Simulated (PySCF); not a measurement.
## La(CH3)3 at several levels of theory

Computed with PySCF 2.14.0 (density fitting, no spin-orbit coupling) at the geometry relaxed with PBE0:

```xyz
13
La(CH3)3 (singlet; a saddle point, relaxed within its symmetry)
La    0.0000    0.0000    0.0000
C     2.5191   -0.0272    0.0000
H     2.9283    0.5125   -0.8800
H     2.9283    0.5125    0.8800
H     2.9976   -1.0259    0.0000
C    -1.2361    2.1952    0.0000
H    -1.9080    2.2797   -0.8800
H    -1.9080    2.2797    0.8800
H    -0.6103    3.1090    0.0000
C    -1.2831   -2.1681    0.0000
H    -1.0203   -2.7922   -0.8800
H    -1.0203   -2.7922    0.8800
H    -2.3873   -2.0831    0.0000
```

| level | basis | state | HOMO (eV) | gap (eV) | charge on La1 (e) | population of f-type functions on La1 (core shells left out) | dipole about the centre of mass (D) | largest force component (eV/Å) |
| --- | --- | --- | --- | --- | --- | --- | --- | --- |
| PBE0 | La def2-SVP with ECP46, C def2-SVP, H def2-SVP | singlet | -5.82 | 4.06 | 1.23 | 0.08 | 0.00 | 0.00 |
| revPBE | the same | singlet | -4.55 | 2.17 | 1.10 | 0.07 | 0.00 | 0.28 |

Charges are Mulliken's, which hang on the basis. The relaxation used the grid (50, 194), these runs (75, 302) or, all-electron (x2c bases, spin-free X2C Hamiltonian), (99, 590).

What does BLYP with La def2-SVP with ECP46, C def2-SVP, H def2-SVP give here?

state singlet, HOMO (eV) -4.42, gap (eV) 1.95, charge on La1 (e) 1.07, population of f-type functions on La1 (core shells left out) 0.07, dipole about the centre of mass (D) 0.00, largest force component (eV/Å) 0.27. Time: 35 s on 2 threads of Intel(R) Xeon(R) Processor @ 2.50GHz (Skylake/Cascade Lake) (shared host), from an already converged density.

In the first row's basis the gap widens with exact exchange: 1.9 to 2.2 eV for BLYP, revPBE (none); 4.1 eV for PBE0 (a fixed share).
